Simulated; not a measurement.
Reactions of C2H8Cl2N2Si2, SMILES `N[SiH](Cl)C=C[SiH](N)Cl`.

Calculated with an electronic-structure code (gas phase, PBE0-D4/def2-TZVP geometries, no zero-point term in ΔE). CBS: MP2 limit from def2 TZ/QZ plus the TZ coupled-cluster correction, frozen cores. This one scheme is used for every species, atoms too. Double bonds are as drawn, so ΔE can hold a change between cis and trans. No spin–orbit coupling; open shells (•) take unrestricted orbitals. Spin–orbit coupling would lower the free atoms: a little for C, Cl, Si. For Ge outer-core shells are correlated without core-valence functions, so the limit isn't a true one: a few kJ/mol of doubt a bond, and 10 to 20 or more in all where bonds break to atoms. Scalar relativity is left out up to krypton. One conformer a species, not always the lowest.

Task: Order these by ΔE at CCSD(T)/CBS, lowest first. (Best estimate.)
A. `N[Si@H](Cl)/C=C\[Si@@H](N)Cl` + H–F → `N[SiH](F)Cl` + `C=C[SiH](N)Cl`
B. `N[Si@H](Cl)/C=C\[Si@@H](N)Cl` + `[F][GeH3]` → `N[SiH](Cl)[GeH2][F]` + `C=C[SiH](N)Cl`
C. `N[Si@H](Cl)/C=C\[Si@@H](N)Cl` → 2 C• + 2 Cl• + 8 H• + 2 N• + 2 Si•
D. `N[Si@H](Cl)/C=C\[Si@@H](N)Cl` + `N[SiH](N)F` → `N[Si@H](F)N[Si@@H](N)Cl` + `C=C[SiH](N)Cl`
E. `N[Si@H](Cl)/C=C\[Si@@H](N)Cl` + `N[SiH](F)S` → `N[Si@H](F)S[Si@@H](N)Cl` + `C=C[SiH](N)Cl`
F. `N[Si@H](Cl)/C=C\[Si@@H](N)Cl` → `C=C[SiH](N)Cl` + `N[Si]Cl`
G. `N[Si@H](Cl)/C=C\[Si@@H](N)Cl` + `BF` → `N[SiH](Cl)BF` + `C=C[SiH](N)Cl`

Result: A (-146.8 kJ/mol), D (-73.3 kJ/mol), E (-64.8 kJ/mol), B (-6.0 kJ/mol), G (+31.0 kJ/mol), F (+127.7 kJ/mol), C (+5926.5 kJ/mol).

Largest T1 diagnostic: 0.013, for `BF`.

Wall times of runs on species here (2 to 16 atoms): PBE0-D4/def2-TZVP relaxation (13 runs), 0.76 s to 2.6 min each on 2 to 4 threads, plus one NVIDIA H100 GPU for 3 of the runs; PBE0-D4/def2-TZVP vibrational analysis (10 runs), 1.2 s to 4.6 min each on 2 to 4 threads, plus one NVIDIA H100 GPU for one of the runs. They ran on various AMD EPYC, Arm Neoverse and Intel Xeon processors (where recorded). Some hosts and some GPUs were shared with other jobs. The program was a development build.
